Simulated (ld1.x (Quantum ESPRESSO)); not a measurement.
# PBEsol PAW dataset for einsteinium (Es), scalar-relativistic all-electron reference.

einsteinium (Es), PAW, made with ld1.x (Quantum ESPRESSO) 7.5 (PBEsol, scalar-relativistic). Core [Xe] 4f14 5d10, reference 5f10 6s2 6p6 6d0 7s0 7p0 (charge +3). Waves: 6s (bound): rcut 1.60, rcutus 1.85 bohr; 7s (bound, empty): rcut 1.60, rcutus 1.85 bohr; 6p (bound): rcut 2.05, rcutus 2.75 bohr; 7p (bound, empty): rcut 2.05, rcutus 2.75 bohr; 6d (bound, empty): rcut 2.85, rcutus 3.65 bohr; 6d channel at 2.9 Ry: rcut 2.85, rcutus 3.65 bohr; 5f (bound): rcut 0.90, rcutus 1.20 bohr; 5f channel at -0.4 Ry: rcut 0.90, rcutus 1.20 bohr. Local part: all-electron potential smoothed inside 2.90 bohr (lloc = -2). Core correction: Bessel-smoothed model core, default radius (core density twice the valence density). Augmentation charge: BG, radius 0.90 bohr.

All-electron outer shells of the reference configuration (PBEsol, scalar-relativistic, ld1.x):

```
shell  level (eV)  outermost node (bohr)  outermost maximum (bohr)
   5p     -302.57                   0.36                      0.62
   5d     -161.78                   0.38                      0.69
   6s      -87.26                   0.67                      1.15
   6p      -52.33                   0.77                      1.41
   5f      -33.90                   0.38                      0.84
   7s      -24.10                   1.49                      2.70
   6d      -23.41                   0.92                      1.95
   7p      -16.84                   1.86                      3.46
```

Calculated quality:

| Property | Result |
| --- | --- |
| Cutoffs needed | 140 Ry and 230 Ry (the cutoffs (Ry, on a coarse ladder) from which the occupation-weighted sum of valence levels, in a spherical-Bessel basis at the reference potential, stays within 10 and 1 mRy of its value at 400 Ry) |
| Ghost test | no extra level below or beside the all-electron valence levels (s, p, d, f tested) (spherical-Bessel basis up to 400 Ry, 20 bohr box) |
| Configuration tests | test run stopped at test 1 of 7 (negative rho) |
| Lowest eigenvalue of the overlap operator | 0.09 (p channel) |

Generation and tests took about 1.8 s on one core of a shared server CPU.
